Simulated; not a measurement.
Gas-phase electronic energies from the program, PBE0-D4/def2-TZVP geometries. CBS: MP2 limit from def2 TZ/QZ plus the TZ coupled-cluster correction, frozen cores. This one scheme is used for every species. Each species was taken in one conformer, which may not be the lowest.

Consider the hydrogenolysis of the Si–O bond: `N[Si]1(O)C[SiH2]1` + H₂ → `N[SiH]1C[SiH2]1` + H₂O.

`N[Si]1(O)C[SiH2]1`:

Z-matrix (Å, degrees):
```
Si
O 1 1.642
C 1 1.854 2 121.2
N 1 1.695 2 108.7 3 -135.9
Si 1 2.257 2 121.7 3 65.9
H 2 0.959 1 115.1 3 -81.0
H 3 1.091 1 115.2 2 1.3
H 3 1.089 1 121.8 2 -137.4
H 4 1.005 1 120.8 2 146.0
H 4 1.006 1 122.7 2 -57.5
H 5 1.486 1 121.5 2 154.6
H 5 1.488 1 127.1 2 -14.5
```

H₂:

```xyz
2

H     0.216   -0.193   -0.235
H    -0.216    0.193    0.235
```

`N[SiH]1C[SiH2]1`:

Cartesian coordinates in Å:
```
N 1.336 1.446 -0.401
Si 0.192 0.601 0.553
C -1.224 -0.226 -0.378
Si -0.082 -1.608 0.269
H 2.320 1.286 -0.270
H 1.151 2.377 -0.739
H -0.242 1.242 1.822
H -1.238 -0.103 -1.460
H -2.225 -0.162 0.045
H -0.643 -2.483 1.327
H 0.655 -2.370 -0.767
```

H₂O:

```xyz
3

O     0.023    0.360   -0.146
H    -0.063    0.108    0.776
H     0.040   -0.468   -0.630
```

```
            species  CCSD(T)/CBS(def2) energy (Eh)
`N[Si]1(O)C[SiH2]1`                     -750.34519
                 H₂                       -1.17544
  `N[SiH]1C[SiH2]1`                     -675.11134
                H₂O                      -76.37941
```

(1) Work out ΔE.

Largest T1 diagnostic among the species: 0.012.

## Answers

(1) ΔE = (-675.11134) + (-76.37941) − (-750.34519) − (-1.17544) = 0.02988 Eh = +0.81 eV.

In def2-TZVPP, CCSD(T) changes the Hartree–Fock value by +0.08 eV (the triples alone add +0.03 eV) and MP2 changes it by +0.14 eV. The D4 term adds +0.06 eV with B3LYP and +0.03 eV with PBE0; it sums over pairs of atoms, weighted by their polarisabilities, and B3LYP, whose exchange is more repulsive, gets the larger term.

B3LYP here is the variant with VWN-RPA as its local correlation; programs differ in this.

Wall-clock times of runs on species here (2 to 12 atoms): PBE0-D4/def2-TZVP vibrational analysis (3 runs), 0.15 s to 2.1 min each on 2 threads; PBE0-D4/def2-TZVPP single point (4 runs), 0.05 to 3.6 s each on 2 to 4 threads; PBE0-D4/def2-TZVP relaxation (4 runs), 0.15 to 87 s each on 2 to 4 threads; CCSD(T)/def2-TZVPP single point (4 runs), 0.1 s to 2.8 min each on 2 to 4 threads. They ran on Intel Xeon Platinum 8259CL or Intel Xeon Platinum 8581C (where recorded). Some hosts were shared with other jobs. The program was a development build.
